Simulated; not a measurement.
**Energy profile**

The step: C₄H₁₁AlO ([CH3][CH]([CH3])[Al]([CH3])[OH]) → CH₅AlO ([CH3][AlH][OH]) + C₃H₆ (C=CC); bonds formed: Al1–H5; bonds broken: Al1–C2, C4–H5 (atoms numbered as in the saddle structure below).

Al1  (0.458, 0.925, 0.516)
C2  (0.514, -0.686, -0.877)
C3  (-0.537, -1.743, -0.664)
C4  (0.264, 0.450, -1.660)
H5  (-0.097, 1.829, -0.782)
C6  (-0.969, 0.597, 1.811)
O7  (2.042, 1.483, 0.864)
H8  (1.555, -0.990, -0.800)
H9  (-0.414, -2.260, 0.290)
H10  (-0.510, -2.503, -1.453)
H11  (-1.541, -1.309, -0.665)
H12  (1.084, 0.970, -2.143)
H13  (-0.698, 0.582, -2.144)
H14  (-0.827, -0.350, 2.338)
H15  (-0.999, 1.393, 2.560)
H16  (-1.947, 0.563, 1.323)
H17  (2.622, 1.047, 1.484)
(Å)

Electronic energies by CCSD(T) at an estimated basis limit (MP2 extrapolated from triple and quadruple zeta, plus CCSD(T) − MP2 in triple zeta), on PBE0-D4/def2-TZVP structures; C$_{4}$H$_{11}$AlO, closed shell; no counterpoise correction. Basis: def2-TZVPP and def2-QZVPP; cores frozen in the correlated methods. Extrapolation: Hartree–Fock as exp(−7.88 √X), correlation as X^−2.97.

Give the profile in eV, counted from the start structure. (An estimate is asked for; the value comes from the calculation.)

By the calculation:
```tsv
point	eV
start structure	0.000
saddle	1.704
end structure	0.769
separated: CH$_{5}$AlO (linked as [CH3][AlH][OH]; Al1, H5, C6, O7, H14, H15, H16, H17; singlet) + C$_{3}$H$_{6}$ (linked as [CH2][CH][CH3]; C2, C3, C4, H8, H9, H10, H11, H12, H13; singlet)	1.170
```

T1 diagnostic: at most 0.014.

Such eliminations are a main way in which metal alkyl precursors decompose in metal-organic vapour deposition.

For scale, one of the runs: CCSD(T)/def2-TZVPP, 351 basis functions, launched by `dft run in.yaml --threads 2 --pin off --events-out ev --progress --plain --max-ram 32768MiB --backend cuda --devices 0, --max-vram 18GiB`. The run took 25 s on 2 CPU threads of an AMD EPYC 7R13 and a share of one NVIDIA H100 (shared host), with 0.85 GiB of host memory at its peak.
